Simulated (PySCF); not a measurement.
Calculated molecular-ion clusters (M+•, centroid m/z and relative intensity) of several compounds:

1. 159.9926 (100.0), 160.9941 (11.4), 161.9893 (8.4), 162.9909 (0.7)
2. 146.0937 (100.0), 147.0972 (7.8), 148.0988 (0.9)
3. 196.9583 (100.0), 197.9608 (7.6), 198.9563 (97.5), 199.9587 (7.4)
4. 113.9979 (100.0), 115.0004 (5.1), 115.9950 (32.1), 116.9974 (1.6)

Lines and terms under 0.3 % are left out. Candidates, as SMILES:
A. `[SiH3][C@H]1C=C[P@H](=S)C=C1`
B. `Clc1ncccn1`
C. `CO[C@H](C)C(=O)OC(C)C`
D. `Brc1cnc2cnccn12`

**Question.** Match clusters and compounds, and give each formula.

**Answer.** 
1 = A, C5H9PSSi, monoisotopic mass of the neutral 159.9932 u; relative to that species, one 13C gives 5.4 % at +1, one 29Si gives 5.1 % at +1, one 33S gives 0.8 % at +1, one 34S gives 4.5 % at +2 and one 30Si gives 3.3 % at +2.
2 = C, C7H14O3, monoisotopic mass of the neutral 146.0943 u; relative to that species, one 13C gives 7.6 % at +1 and one 18O gives 0.6 % at +2.
3 = D, C6H4BrN3, monoisotopic mass of the neutral 196.9589 u; relative to that species, one 13C gives 6.5 % at +1, one 15N gives 1.1 % at +1 and one 81Br gives 97.3 % at +2.
4 = B, C4H3ClN2, monoisotopic mass of the neutral 113.9985 u; relative to that species, one 13C gives 4.3 % at +1, one 15N gives 0.7 % at +1 and one 37Cl gives 32.0 % at +2.

**Question.** What is the mean mass of the whole cluster 3, and how does it compare with the molar mass?

**Answer.** 198.019 u over all lines, faint ones too (the ion lacks one electron, 0.0005 u); standard atomic weights give 198.023 g/mol for C6H4BrN3.

**Question.** Give the exact less the nominal mass of each, in mDa.

**Answer.** C5H9PSSi -6.8, C4H3ClN2 -1.5, C7H14O3 +94.3, C6H4BrN3 -41.1 (neutral, monoisotopic).

Abundances used (%; other tables differ somewhat): 28Si 92.2297, 29Si 4.6832, 30Si 3.0872; 12C 98.93, 13C 1.07; 32S 94.93, 33S 0.76, 34S 4.29, 36S 0.02; 1H 99.9885, 2H 0.0115; 16O 99.757, 17O 0.038, 18O 0.205; 79Br 50.69, 81Br 49.31; 14N 99.632, 15N 0.368; 35Cl 75.78, 37Cl 24.22.

Isomers would give the same cluster, so the cluster fixes the formula at best.

Timing: 4 timed runs behind this (inputs of 10 to 24 atoms) took 30 s to 3.5 min of wall time each, on one thread of Arm Neoverse N1 or Arm Neoverse V1 (where recorded). Some hosts were shared with other jobs.
